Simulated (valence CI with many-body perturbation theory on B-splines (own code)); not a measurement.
# Th LXXVIII in brief

Method: relativistic CI+MBPT: three valence electrons over a frozen Dirac-Fock core [Ne], a basis of 11 s, 11 p, 9 d, 7 f, 5 g, 2 h, 1 i functions for each j, with the one-electron correlation potential Σ1, the two-electron term Σ2, the three-electron term Σ3, Breit, model QED; selected CI, second order for the rest (own B-spline code, finite nucleus).

The last digits are not significant, and no measured levels were compared; by estimate large intervals hold to a few tenths of a per cent, small ones and those within an open d or f shell to about a per cent.

Levels are named by their leading jj configuration (3d3/2^4 stands for four electrons in 3d with j = 3/2), which in mixed levels can hold well under half, so a name can repeat and another be missing.

Rates and lifetimes use the calculated energies. Strong lines usually hold to 10 to 20 %, long lifetimes can be off by a factor of two.

What is the ground level?

(3s^2 3p1/2) J=1/2, composition 100 % 3s²3p ²P°, g = 0.636.

Where does the other parity begin?

At (3s 3p1/2^2) J=1/2, 233.5 eV.

Among levels below 2983.3 eV, which E1 lines absorb most strongly from the ground level?

to (3s^2 3d3/2) J=3/2 at 0.9924 nm, f = 0.691; to (3s 3p1/2 3p3/2) J=1/2 at 1.033 nm, f = 0.272; to (3s 3p1/2 3p3/2) J=3/2 at 1.047 nm, f = 0.104.

What is the ionisation energy?

10972 eV; NIST lists 10970 ± 120 eV (theoretical).

How well does LS coupling describe the low levels?

Among the lowest 20 levels the leading LS term, summed over configurations, holds 59 % on average. For single configurations the figures are 56 % in LS and 93 % in jj coupling. Terms mix most in the J = 3/2 level at 1480.5 eV, where the leading one holds 35 %.

Time and hardware: the run behind this took 83 s of wall time on one thread of Arm Neoverse V2. The host was shared with other jobs, which can slow a run.
